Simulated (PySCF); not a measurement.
Work out the structure from these simulated measurements.

Formula: C7H15PSi.

* 1H NMR: chemical shifts (computed TMS as zero) by class: 4.54 (1 H), 2.05 (3 H), 1.77 (1 H), 1.40 (1 H), 1.28 (1 H), 1.20 (3 H), 0.99 (2 H), 0.38 (3 H) ppm [GIAO PBE0/pcSseg-1]
* NMR, other nuclei: isotropic shieldings of nuclei other than C and H, by class: 361 (1 Si), 623 (1 P) ppm [GIAO PBE0/pcSseg-1]
* 13C NMR: chemical shifts (computed TMS as zero) by class: 86.3 (1 C), 85.5 (1 C), 29.4 (1 C), 22.4 (1 C), 17.1 (1 C), 4.9 (1 C), 0.2 (1 C) ppm [GIAO PBE0/pcSseg-1]
* Dipole: 1.70 D [PBE0/pcSseg-1]
* Rotational structure: rotational constants A, B, C: 1.084, 0.783, 0.635 GHz [GFN2-xTB]

The electronic properties come from PySCF, for the isolated species, density fitting. Levels stand in brackets. Geometry: GFN2-xTB, one conformer, isolated molecule. GFN2-xTB frequencies show an imaginary mode (29i cm⁻¹), so this geometry is no minimum at that level. NMR classes are plain means over equivalent atoms (diastereotopic ones count apart unless rotation or inversion swaps them), as if these changed places fast.

Question: Propose a structure and show how it fits.

Answer: Numbering: `[CH3:1][C:2]#[C:3][C@@H:4]([CH2:5][CH3:6])[Si@H:7]([CH3:8])[PH2:9]`. 7 carbons fall into 7 classes; from least to most shielded: alkyne carbon [C3] (86.3 ppm), alkyne carbon [C2] (85.5 ppm), chain CH2 carbon [C5] (29.4 ppm), sp3 carbon bound to silicon [C4] (22.4 ppm), methyl carbon [C6] (17.1 ppm), propargylic carbon [C1] (4.9 ppm), Si-methyl carbon [C8] (0.2 ppm). Hydrogen classes from least to most shielded: 1 H on an SiH silicon, Si7 (4.54 ppm), 3 H on a propargylic carbon, C1 (2.05 ppm), 1 H on an sp3 carbon bound to silicon, C4 (1.77 ppm), 1 H on a chain CH2 carbon, C5 (1.40 ppm), 1 H on a chain CH2 carbon, C5 (1.28 ppm), 3 H on a methyl carbon, C6 (1.20 ppm, a mean of values up to 1.0 ppm apart in this geometry), 2 H on a three-coordinate phosphorus, P9 (0.99 ppm, a mean of values up to 0.8 ppm apart in this geometry), 3 H on an Si-methyl carbon, C8 (0.38 ppm, a mean of values up to 0.7 ppm apart in this geometry). The other shieldings belong to: 361 ppm, SiH silicon [Si7]; 623 ppm, three-coordinate phosphorus [P9]. The optimised geometry has point group C1 and is an asymmetric top. Structure: `CC#C[C@@H](CC)[Si@H](C)P`. Computed isomers that give other values at the same levels: `CC1=CP([SiH](C)C)CC1` (13C chemical shifts (computed TMS as zero) by class: 158.7 (1 C), 125.9 (1 C), 42.8 (1 C), 24.0 (1 C), 22.7 (1 C), -3.1 (2 C) ppm); `CC#C[C@@H](CC)[Si@@H](C)P` (1H chemical shifts (computed TMS as zero) by class: 4.94 (1 H), 2.03 (3 H), 1.72 (1 H), 1.33 (1 H), 1.24 (1 H), 1.21 (3 H), 1.17 (2 H), 0.23 (3 H) ppm); `C[Si@@H](P)C#CC(C)(C)C` (13C chemical shifts (computed TMS as zero) by class: 128.5 (1 C), 86.9 (1 C), 32.6 (3 C), 29.1 (1 C), -1.1 (1 C) ppm). The assignments are read from this structure; whether some other isomer fits the data as well wasn't checked. The mirror image fits equally.

Conformer computed: `[CH3:1][C:2]#[C:3][C@@H:4]([CH2:5][CH3:6])[Si@H:7]([CH3:8])[PH2:9]`: C3–C4–C5–C6 -61°, C3–C4–Si7–C8 56°, H–P9–Si7–C4 150°, H–P9–Si7–C4 57°.

Time and hardware: 4 timed runs behind this (PBE0/pcSseg-1 NMR shielding; inputs of 24 atoms) took 58 s to 4.4 min of wall time each, on one thread of various Arm Neoverse and Intel Xeon processors. The hosts were shared with other jobs.
